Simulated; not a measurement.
Reactions of C₃H₈SSi (`C=C[SiH](C)S`).

Gas-phase electronic energies from the program, PBE0-D4/def2-TZVP geometries. CCSD(T)/CBS is the MP2 limit (def2-TZVPP, def2-QZVPP) plus CCSD(T) − MP2 in def2-TZVPP, frozen cores. This one scheme is used for every species. DFT in def2-TZVPP. B3LYP here is the variant with VWN-RPA as its local correlation; programs differ in this. def2 core potentials past Kr. For Ge, In, Sn outer-core shells are correlated without core-valence functions, which leaves a few kJ/mol of doubt a bond. Scalar relativity is left out up to krypton. One conformer a species, not always the lowest.

```json
{"reaction": "`C=C[SiH](C)S` + `[OH][In]([F])[SH]` → `C[O][In]([F])[SH]` + `C=C[SiH2]S`", "PBE-D4 (kJ/mol)": "109", "ωB97X-V (kJ/mol)": "106", "B3LYP-D4 (kJ/mol)": "106"}
{"reaction": "`C=C[SiH](C)S` + silanol → `C[SiH](S)O[SiH3]` + ethylene", "PBE-D4 (kJ/mol)": "-105", "ωB97X-V (kJ/mol)": "-117", "B3LYP-D4 (kJ/mol)": "-121"}
{"reaction": "`C=C[SiH](C)S` + `C[NH][SnH2][F]` → `CN[SiH](C)S` + `C=[CH][SnH2][F]`", "PBE-D4 (kJ/mol)": "-27", "ωB97X-V (kJ/mol)": "-31", "B3LYP-D4 (kJ/mol)": "-31"}
{"reaction": "`C=C[SiH](C)S` + H₂O → `C[SiH](O)S` + ethylene", "PBE-D4 (kJ/mol)": "-90", "ωB97X-V (kJ/mol)": "-101", "B3LYP-D4 (kJ/mol)": "-100"}
{"reaction": "`C=C[SiH](C)S` + CH₃NH₂ → `CN[SiH](C)S` + ethylene", "PBE-D4 (kJ/mol)": "-44", "ωB97X-V (kJ/mol)": "-51", "B3LYP-D4 (kJ/mol)": "-52"}
{"reaction": "`C=C[SiH](C)S` + `C[S][GeH2][Cl]` → `C=C[SiH2]S` + `C[S][GeH]([CH3])[Cl]`", "PBE-D4 (kJ/mol)": "16", "ωB97X-V (kJ/mol)": "14", "B3LYP-D4 (kJ/mol)": "15"}
{"reaction": "`C=C[SiH](C)S` + `N[SiH2]F` → `CN[SiH2]F` + `C=C[SiH2]S`", "PBE-D4 (kJ/mol)": "84", "ωB97X-V (kJ/mol)": "83", "B3LYP-D4 (kJ/mol)": "83"}
{"reaction": "`C=C[SiH](C)S` + `N[SiH3]` → `C[SiH](S)N[SiH3]` + ethylene", "PBE-D4 (kJ/mol)": "-57", "ωB97X-V (kJ/mol)": "-64", "B3LYP-D4 (kJ/mol)": "-66"}
```

Problem. Give the CCSD(T)/CBS values in the same order. (An estimate is asked.)

Solution. The program gave: 112, -117, -31, -96, -51, 12, 88, -65 kJ/mol.

Largest T1 diagnostic: 0.016, for `C[O][In]([F])[SH]`.

Wall times of runs on species here (3 to 14 atoms): PBE-D4/def2-TZVPP single point (19 runs), 0.25 to 6 s each on 2 to 4 threads, plus one NVIDIA H100 GPU for 2 of the runs; PBE0-D4/def2-TZVP vibrational analysis (16 runs), 0.8 s to 6.3 min each on 2 to 4 threads, plus one NVIDIA H100 GPU for one of the runs. They ran on various AMD EPYC, Arm Neoverse and Intel Xeon processors (where recorded). Some hosts and some GPUs were shared, and the program was a development build.
